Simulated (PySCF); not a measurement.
PySCF job for 2-silylethylsilane (C2H10Si2), SMILES C([SiH3])C[SiH3], PBE/def2-TZVP. Coordinates come from a B3LYP-D3(BJ)/def2-SVP optimisation. The values are those of a single conformer.

```python
import numpy as np
from pyscf import gto, scf, dft, lo
from pyscf.data import radii
from pyscf.prop.polarizability import rks as pol

mol = gto.M(
    atom='''
    Si    0.05304025   -2.31252160    0.00000000
    C    -0.56654955   -0.52310878   -0.00000000
    C     0.56654955    0.52310878    0.00000000
    Si   -0.05304025    2.31252160   -0.00000000
    H     0.89183797   -2.56311165   -1.21055967
    H    -1.08924644   -3.27484419   -0.00000000
    H     0.89183795   -2.56311165    1.21055967
    H    -1.21982646   -0.38679270   -0.88031535
    H    -1.21982647   -0.38679270    0.88031535
    H     1.21982646    0.38679270    0.88031535
    H     1.21982647    0.38679270   -0.88031535
    H    -0.89183795    2.56311165   -1.21055967
    H     1.08924644    3.27484419    0.00000000
    H    -0.89183797    2.56311165    1.21055967
    ''',
    basis='def2-TZVP',
    charge=0,
    spin=0,
    symmetry=True,
    max_memory=1600,
    verbose=4,
)
mf = dft.RKS(mol, xc='pbe').density_fit(auxbasis='def2-universal-jkfit')
mf.grids.level = 3
mf.conv_tol = 1e-10
mf.max_cycle = 100
mf.kernel()
mf.analyze()

# [left out here: the lines that compute and print the populations, bond orders and multipoles]
```

Log of the run:

```
PySCF version 2.14.0

[INPUT] verbose = 4
[INPUT] num. atoms = 14
[INPUT] num. electrons = 50
[INPUT] charge = 0
[INPUT] spin (= nelec alpha-beta = 2S) = 0
[INPUT] symmetry True subgroup None
[INPUT] Mole.unit = angstrom
[INPUT] Symbol           X                Y                Z      unit          X                Y                Z       unit  Magmom
[INPUT]  1 Si     0.053040250000  -2.312521600000   0.000000000000 AA    0.100231546078  -4.370032481141   0.000000000000 Bohr   0.0
[INPUT]  2 C     -0.566549550000  -0.523108780000   0.000000000000 AA   -1.070623485496  -0.988532327555   0.000000000000 Bohr   0.0
[INPUT]  3 C      0.566549550000   0.523108780000   0.000000000000 AA    1.070623485496   0.988532327555   0.000000000000 Bohr   0.0
[INPUT]  4 Si    -0.053040250000   2.312521600000   0.000000000000 AA   -0.100231546078   4.370032481141   0.000000000000 Bohr   0.0
[INPUT]  5 H      0.891837970000  -2.563111650000  -1.210559670000 AA    1.685329510788  -4.843579045182  -2.287626233744 Bohr   0.0
[INPUT]  6 H     -1.089246440000  -3.274844190000   0.000000000000 AA   -2.058377453757  -6.188558619723   0.000000000000 Bohr   0.0
[INPUT]  7 H      0.891837950000  -2.563111650000   1.210559670000 AA    1.685329472994  -4.843579045182   2.287626233744 Bohr   0.0
[INPUT]  8 H     -1.219826460000  -0.386792700000  -0.880315350000 AA   -2.305137928898  -0.730932269981  -1.663554914751 Bohr   0.0
[INPUT]  9 H     -1.219826470000  -0.386792700000   0.880315350000 AA   -2.305137947795  -0.730932269981   1.663554914751 Bohr   0.0
[INPUT] 10 H      1.219826460000   0.386792700000   0.880315350000 AA    2.305137928898   0.730932269981   1.663554914751 Bohr   0.0
[INPUT] 11 H      1.219826470000   0.386792700000  -0.880315350000 AA    2.305137947795   0.730932269981  -1.663554914751 Bohr   0.0
[INPUT] 12 H     -0.891837950000   2.563111650000  -1.210559670000 AA   -1.685329472994   4.843579045182  -2.287626233744 Bohr   0.0
[INPUT] 13 H      1.089246440000   3.274844190000   0.000000000000 AA    2.058377453757   6.188558619723   0.000000000000 Bohr   0.0
[INPUT] 14 H     -0.891837970000   2.563111650000   1.210559670000 AA   -1.685329510788   4.843579045182   2.287626233744 Bohr   0.0

nuclear repulsion = 209.058556263902
point group symmetry = C2h
symmetry origin: [ 0.00000000e+00 -1.77635684e-17  0.00000000e+00]
symmetry axis x: [ 1.00000000e+00  8.67818205e-10 -1.01971751e-08]
symmetry axis y: [ 8.67818205e-10 -1.00000000e+00 -1.05001597e-16]
symmetry axis z: [1.01971751e-08 4.94904454e-17 1.00000000e+00]
num. orbitals of irrep Ag = 63
num. orbitals of irrep Bg = 35
num. orbitals of irrep Au = 35
num. orbitals of irrep Bu = 63
number of shells = 88
number of NR pGTOs = 298
number of NR cGTOs = 196
basis = def2-TZVP
ecp = {}


[settings echo left out]
init E= -660.562781104814
HOMO (Ag) = -0.319832160567422  LUMO (Ag) = -0.0494034024251029  gap/eV = 7.35874
cycle= 1 E= -660.751204502848  delta_E= -0.188  |g|= 0.499  |ddm|= 2.55
HOMO (Ag) = -0.175908955185481  LUMO (Ag) = 0.00955162502615536  gap/eV = 5.04664
cycle= 2 E= -660.615583435907  delta_E= 0.136  |g|= 0.846  |ddm|=  1.1
HOMO (Ag) = -0.253834073744741  LUMO (Ag) = -0.0159870154513051  gap/eV = 6.47215
cycle= 3 E= -660.813528208583  delta_E= -0.198  |g|= 0.0898  |ddm|= 0.794
HOMO (Ag) = -0.249314391974476  LUMO (Ag) = -0.0160943239559508  gap/eV = 6.34624
cycle= 4 E= -660.816049412547  delta_E= -0.00252  |g|= 0.0122  |ddm|= 0.0922
HOMO (Ag) = -0.250449495549308  LUMO (Ag) = -0.0165827304946191  gap/eV = 6.36384
cycle= 5 E= -660.816098634567  delta_E= -4.92e-05  |g|= 0.00269  |ddm|= 0.0151
HOMO (Ag) = -0.250161355820904  LUMO (Ag) = -0.0163672507780639  gap/eV = 6.36186
cycle= 6 E= -660.816101537799  delta_E= -2.9e-06  |g|= 0.000503  |ddm|= 0.00359
HOMO (Ag) = -0.250166704421918  LUMO (Ag) = -0.0163844033060911  gap/eV = 6.36154
cycle= 7 E= -660.816101634997  delta_E= -9.72e-08  |g|= 0.000133  |ddm|= 0.000701
HOMO (Ag) = -0.25016278651314  LUMO (Ag) = -0.0163791744686392  gap/eV = 6.36158
cycle= 8 E= -660.816101639528  delta_E= -4.53e-09  |g|= 2.11e-05  |ddm|= 0.000144
HOMO (Ag) = -0.25016638539493  LUMO (Ag) = -0.016381128405861  gap/eV = 6.36162
cycle= 9 E= -660.816101639653  delta_E= -1.25e-10  |g|= 4.72e-06  |ddm|= 2.87e-05
HOMO (Ag) = -0.250165806813882  LUMO (Ag) = -0.016380950222505  gap/eV = 6.36161
cycle= 10 E= -660.816101639659  delta_E= -6.48e-12  |g|= 1.01e-06  |ddm|= 6.28e-06
HOMO (Ag) = -0.25016591475238  LUMO (Ag) = -0.016380946616291  gap/eV = 6.36161
Extra cycle  E= -660.81610163966  delta_E= -1.02e-12  |g|= 8.93e-07  |ddm|= 1.76e-06
converged SCF energy = -660.81610163966
**** SCF Summaries ****
Total Energy =                        -660.816101639660360
Nuclear Repulsion Energy =             209.058556263902261
One-electron Energy =                -1327.158287653546722
Two-electron Energy =                  457.283629749984186
Two-electron Coulomb Energy =          513.234587566416394
[...]
pop of  0 Si 4f+0         0.00002
pop of  0 Si 4f+1         0.00095
pop of  0 Si 4f+2         0.00015
pop of  0 Si 4f+3         0.00029
pop of  1 C 1s            1.99985
pop of  1 C 2s            1.05840
pop of  1 C 3s            0.00133
pop of  1 C 4s            0.00189
pop of  1 C 5s            0.00015
pop of  1 C 2px           1.08482
pop of  1 C 2py           1.13518
pop of  1 C 2pz           1.12749
pop of  1 C 3px           0.00153
pop of  1 C 3py           0.00127
pop of  1 C 3pz           0.00137
pop of  1 C 4px           0.00039
pop of  1 C 4py           0.00064
pop of  1 C 4pz           0.00032
pop of  1 C 3dxy          0.00048
pop of  1 C 3dyz          0.00006
pop of  1 C 3dz^2         0.00074
pop of  1 C 3dxz          0.00097
pop of  1 C 3dx2-y2       0.00084
pop of  1 C 4dxy          0.00026
pop of  1 C 4dyz          0.00024
pop of  1 C 4dz^2         0.00011
pop of  1 C 4dxz          0.00028
pop of  1 C 4dx2-y2       0.00029
pop of  1 C 4f-3          0.00025
pop of  1 C 4f-2          0.00003
pop of  1 C 4f-1          0.00010
pop of  1 C 4f+0          0.00003
pop of  1 C 4f+1          0.00106
pop of  1 C 4f+2          0.00007
pop of  1 C 4f+3          0.00030
pop of  2 C 1s            1.99985
pop of  2 C 2s            1.05840
pop of  2 C 3s            0.00133
pop of  2 C 4s            0.00189
pop of  2 C 5s            0.00015
pop of  2 C 2px           1.08482
pop of  2 C 2py           1.13518
pop of  2 C 2pz           1.12749
pop of  2 C 3px           0.00153
pop of  2 C 3py           0.00127
pop of  2 C 3pz           0.00137
pop of  2 C 4px           0.00039
pop of  2 C 4py           0.00064
pop of  2 C 4pz           0.00032
pop of  2 C 3dxy          0.00048
pop of  2 C 3dyz          0.00006
pop of  2 C 3dz^2         0.00074
pop of  2 C 3dxz          0.00097
pop of  2 C 3dx2-y2       0.00084
pop of  2 C 4dxy          0.00026
pop of  2 C 4dyz          0.00024
pop of  2 C 4dz^2         0.00011
pop of  2 C 4dxz          0.00028
pop of  2 C 4dx2-y2       0.00029
pop of  2 C 4f-3          0.00025
pop of  2 C 4f-2          0.00003
pop of  2 C 4f-1          0.00010
pop of  2 C 4f+0          0.00003
pop of  2 C 4f+1          0.00106
pop of  2 C 4f+2          0.00007
pop of  2 C 4f+3          0.00030
pop of  3 Si 1s           1.99998
pop of  3 Si 2s           1.99955
pop of  3 Si 3s           1.09607
pop of  3 Si 4s           0.00317
pop of  3 Si 5s           0.00025
pop of  3 Si 2px          1.99978
pop of  3 Si 2py          1.99978
pop of  3 Si 2pz          1.99978
pop of  3 Si 3px          0.83921
pop of  3 Si 3py          0.73332
pop of  3 Si 3pz          0.84876
pop of  3 Si 4px          0.00693
pop of  3 Si 4py          0.00691
pop of  3 Si 4pz          0.00741
pop of  3 Si 5px          0.00054
pop of  3 Si 5py          0.00089
pop of  3 Si 5pz          0.00046
pop of  3 Si 6px          0.00008
pop of  3 Si 6py          0.00012
pop of  3 Si 6pz          0.00007
pop of  3 Si 3dxy         0.00569
pop of  3 Si 3dyz         0.00125
pop of  3 Si 3dz^2        0.00472
pop of  3 Si 3dxz         0.00704
pop of  3 Si 3dx2-y2      0.00329
pop of  3 Si 4dxy         0.00210
pop of  3 Si 4dyz         0.00080
pop of  3 Si 4dz^2        0.00122
pop of  3 Si 4dxz         0.00190
pop of  3 Si 4dx2-y2      0.00073
pop of  3 Si 4f-3         0.00040
pop of  3 Si 4f-2         0.00011
pop of  3 Si 4f-1         0.00013
pop of  3 Si 4f+0         0.00002
pop of  3 Si 4f+1         0.00095
pop of  3 Si 4f+2         0.00015
pop of  3 Si 4f+3         0.00029
pop of  4 H 1s            1.07776
pop of  4 H 2s            0.00277
pop of  4 H 3s            0.00053
pop of  4 H 2px           0.00098
pop of  4 H 2py           0.00010
pop of  4 H 2pz           0.00208
pop of  5 H 1s            1.07459
pop of  5 H 2s            0.00300
pop of  5 H 3s            0.00053
pop of  5 H 2px           0.00188
pop of  5 H 2py           0.00129
pop of  5 H 2pz           0.00000
pop of  6 H 1s            1.07776
pop of  6 H 2s            0.00277
pop of  6 H 3s            0.00053
pop of  6 H 2px           0.00098
pop of  6 H 2py           0.00010
pop of  6 H 2pz           0.00208
pop of  7 H 1s            0.87100
pop of  7 H 2s            0.00366
pop of  7 H 3s            0.00240
pop of  7 H 2px           0.00025
pop of  7 H 2py           0.00015
pop of  7 H 2pz           0.00037
pop of  8 H 1s            0.87100
pop of  8 H 2s            0.00366
pop of  8 H 3s            0.00240
pop of  8 H 2px           0.00025
pop of  8 H 2py           0.00015
pop of  8 H 2pz           0.00037
pop of  9 H 1s            0.87100
pop of  9 H 2s            0.00366
pop of  9 H 3s            0.00240
pop of  9 H 2px           0.00025
pop of  9 H 2py           0.00015
pop of  9 H 2pz           0.00037
pop of  10 H 1s           0.87100
pop of  10 H 2s           0.00366
pop of  10 H 3s           0.00240
pop of  10 H 2px          0.00025
pop of  10 H 2py          0.00015
pop of  10 H 2pz          0.00037
pop of  11 H 1s           1.07776
pop of  11 H 2s           0.00277
pop of  11 H 3s           0.00053
pop of  11 H 2px          0.00098
pop of  11 H 2py          0.00010
pop of  11 H 2pz          0.00208
pop of  12 H 1s           1.07459
pop of  12 H 2s           0.00300
pop of  12 H 3s           0.00053
pop of  12 H 2px          0.00188
pop of  12 H 2py          0.00129
pop of  12 H 2pz          0.00000
pop of  13 H 1s           1.07776
pop of  13 H 2s           0.00277
pop of  13 H 3s           0.00053
pop of  13 H 2px          0.00098
pop of  13 H 2py          0.00010
pop of  13 H 2pz          0.00208
 [note: PySCF takes these on meta-Lowdin orbitals]
 ** Mulliken atomic charges  **
charge of    0Si =      0.42613
charge of    1C =     -0.42073
charge of    2C =     -0.42073
charge of    3Si =      0.42613
charge of    4H =     -0.08423
charge of    5H =     -0.08129
charge of    6H =     -0.08423
charge of    7H =      0.12218
charge of    8H =      0.12218
charge of    9H =      0.12218
charge of   10H =      0.12218
charge of   11H =     -0.08423
charge of   12H =     -0.08129
charge of   13H =     -0.08423
Dipole moment(X, Y, Z, Debye): -0.00000,  0.00000,  0.00000
Mulliken charges [ 0.1439 -0.3067 -0.3067  0.1439 -0.0293 -0.0286 -0.0293  0.125   0.125
  0.125   0.125  -0.0293 -0.0286 -0.0293] spin [0. 0. 0. 0. 0. 0. 0. 0. 0. 0. 0. 0. 0. 0.]
lowdin charges [ 0.2329 -0.4284 -0.4284  0.2329 -0.0326 -0.033  -0.0326  0.1468  0.1468
  0.1468  0.1468 -0.0326 -0.033  -0.0326] spin [0. 0. 0. 0. 0. 0. 0. 0. 0. 0. 0. 0. 0. 0.]
meta_lowdin charges [ 0.4261 -0.4207 -0.4207  0.4261 -0.0842 -0.0813 -0.0842  0.1222  0.1222
  0.1222  0.1222 -0.0842 -0.0813 -0.0842] spin [0. 0. 0. 0. 0. 0. 0. 0. 0. 0. 0. 0. 0. 0.]
IAO charges [ 0.5598 -0.5288 -0.5288  0.5598 -0.1119 -0.1084 -0.1119  0.1506  0.1506
  0.1506  0.1506 -0.1119 -0.1084 -0.1119] spin [0. 0. 0. 0. 0. 0. 0. 0. 0. 0. 0. 0. 0. 0.]
bond order Si1-C2: Mayer 1.013, Wiberg (Lowdin) 1.186
bond order Si1-C3: Mayer 0.026, Wiberg (Lowdin) 0.173
bond order C2-C3: Mayer 0.985, Wiberg (Lowdin) 1.272
bond order C2-Si4: Mayer 0.026, Wiberg (Lowdin) 0.173
bond order C3-Si4: Mayer 1.013, Wiberg (Lowdin) 1.186
bond order Si1-H5: Mayer 0.945, Wiberg (Lowdin) 0.953
bond order Si1-H6: Mayer 0.947, Wiberg (Lowdin) 0.952
bond order Si1-H7: Mayer 0.945, Wiberg (Lowdin) 0.953
bond order C2-H8: Mayer 0.934, Wiberg (Lowdin) 0.841
bond order C2-H9: Mayer 0.934, Wiberg (Lowdin) 0.841
bond order C3-H10: Mayer 0.934, Wiberg (Lowdin) 0.841
bond order C3-H11: Mayer 0.934, Wiberg (Lowdin) 0.841
bond order Si4-H12: Mayer 0.945, Wiberg (Lowdin) 0.953
bond order Si4-H13: Mayer 0.947, Wiberg (Lowdin) 0.952
bond order Si4-H14: Mayer 0.945, Wiberg (Lowdin) 0.953
dipole / D [0. 0. 0.] traceless quadrupole (Buckingham) / D A [[ 2.3652  1.1275 -0.    ]
 [ 1.1275 -5.1523  0.    ]
 [-0.      0.      2.7871]]
ESP charges [ 0.1157 -0.0878 -0.0878  0.1157 -0.0523 -0.0514 -0.0523  0.064   0.064
  0.064   0.064  -0.0523 -0.0514 -0.0523]
Isotropic polarizability 84.2109204363
Polarizability anisotropy 32.5250521948
```

The run converged.
